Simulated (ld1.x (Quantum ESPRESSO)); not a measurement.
**Pseudopotential generation for plutonium: ultrasoft, revPBE, scalar-relativistic.**

```json
{
 "Element": "plutonium",
 "Generator": "ld1.x (Quantum ESPRESSO) 7.5",
 "Type": "ultrasoft",
 "Functional": "revPBE",
 "Relativity": "scalar-relativistic",
 "Frozen core": "[Xe] 4f14 5d10",
 "Valence charge": "16",
 "Reference configuration": "5f6 6s2 6p6 6d0 7s1 7p0 (charge +1)",
 "Partial waves": "6s (bound): rcut 1.95, rcutus 2.60 bohr; 7s (bound): rcut 1.95, rcutus 2.60 bohr; 6p (bound): rcut 2.70, rcutus 3.70 bohr; 7p (bound, empty): rcut 2.70, rcutus 3.70 bohr; 6d (bound, empty): rcut 2.45, rcutus 3.30 bohr; 6d channel at 0.95 Ry: rcut 2.45, rcutus 3.30 bohr; 5f (bound): rcut 1.30, rcutus 1.45 bohr; 5f channel at 4.2 Ry: rcut 1.30, rcutus 1.45 bohr",
 "Local potential": "all-electron potential smoothed inside 2.75 bohr (lloc = -2)",
 "Core correction": "Bessel-smoothed model core inside 0.80 bohr",
 "Augmentation charge": "PSQ, inside the norm-conserving radii"
}
```

* Cutoffs needed: 70 Ry and 110 Ry (the cutoffs (Ry, on a coarse ladder) from which the occupation-weighted sum of valence levels, in a spherical-Bessel basis at the reference potential, stays within 10 and 1 mRy of its value at 400 Ry)
* Ghost test: no extra level below or beside the all-electron valence levels (s, p, d, f tested) (spherical-Bessel basis up to 400 Ry, 20 bohr box)
* Largest excitation error: -148 meV (all-electron minus pseudo) for 5f5 6s2 6p6 6d1 7s2 7p0, out of 7 test configurations
* Lowest eigenvalue of the overlap operator: 0.07 (s channel)
* Density cutoff estimated by the generator: 454 Ry

The run behind this took 4.8 s (wall time) on one thread (processor not recorded).
